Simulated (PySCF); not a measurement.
Magnetic susceptibility: `O=c1cccccc1B(F)F`, C$_{7}$H$_{5}$BF$_{2}$O

Geometry:
| atom | x (Å) | y (Å) | z (Å) |
| --- | --- | --- | --- |
| O1 | 0.921 | -2.247 | -0.881 |
| C2 | 0.385 | -1.318 | -0.310 |
| C3 | -0.955 | -1.455 | 0.270 |
| C4 | -1.944 | -0.541 | 0.320 |
| C5 | -1.908 | 0.807 | -0.138 |
| C6 | -0.806 | 1.567 | -0.357 |
| C7 | 0.549 | 1.194 | -0.147 |
| C8 | 1.105 | -0.047 | -0.071 |
| B9 | 2.640 | -0.164 | 0.209 |
| F10 | 3.431 | 0.896 | 0.150 |
| F11 | 3.245 | -1.261 | 0.598 |
| H12 | -1.166 | -2.464 | 0.604 |
| H13 | -2.904 | -0.869 | 0.703 |
| H14 | -2.874 | 1.282 | -0.259 |
| H15 | -0.961 | 2.600 | -0.638 |
| H16 | 1.236 | 2.029 | -0.064 |

Level of theory: GIAO B97-2/pcSseg-1 magnetisability, rotational g tensor and spin-rotation constants, non-relativistic, gas phase (PySCF). Geometry: GFN2-xTB.

Question: What are the magnetisability and the molar susceptibility?

Answer: Isotropic -1199 × 10⁻³⁰ J/T², or -72.2 × 10⁻⁶ cm³/mol; principal values -1749, -935, -914 × 10⁻³⁰ J/T², anisotropy 824 × 10⁻³⁰ J/T² (root of half the summed squared differences of the principal values). The susceptibility is in cgs units.

Question: Split it along the inertial axes a, b, c into diamagnetic and paramagnetic parts about the centre of mass, with the quadrupole moment.

Answer: 
| axis | χ (10⁻⁶ cm³/mol) | diamagnetic (10⁻⁶ cm³/mol) | paramagnetic (10⁻⁶ cm³/mol) | summed x² of all electrons (Å²) | quadrupole Θ (D Å) |
| --- | --- | --- | --- | --- | --- |
| a | -58.2 | -708.2 | 650.1 | 306.4 | +5.32 |
| b | -55.3 | -1411.1 | 1355.7 | 140.7 | -2.44 |
| c | -103.2 | -1897.1 | 1793.9 | 26.2 | -2.88 |

Anisotropies 2χaa − χbb − χcc = +42.2 and 2χbb − χaa − χcc = +50.6 × 10⁻⁶ cm³/mol. Θ is traceless in Buckingham's convention.

Question: And the rotational g tensor?

Answer: 
| axis | rotational constant (GHz) | g | nuclear part | electronic part |
| --- | --- | --- | --- | --- |
| a | 1.9250 | -0.0472 | 0.5407 | -0.5879 |
| b | 0.8475 | -0.0201 | 0.5197 | -0.5398 |
| c | 0.6243 | -0.0007 | 0.5255 | -0.5262 |

Asymmetric top; isotopes 11B, 12C, 19F, 1H, 16O; no vibrational averaging.

Cost: the PySCF run behind this (16 atoms in its input) took 46 s (wall time) on one thread of Arm Neoverse V1, with a peak memory of 0.92 GiB. The host was shared with other jobs, which can slow a run.
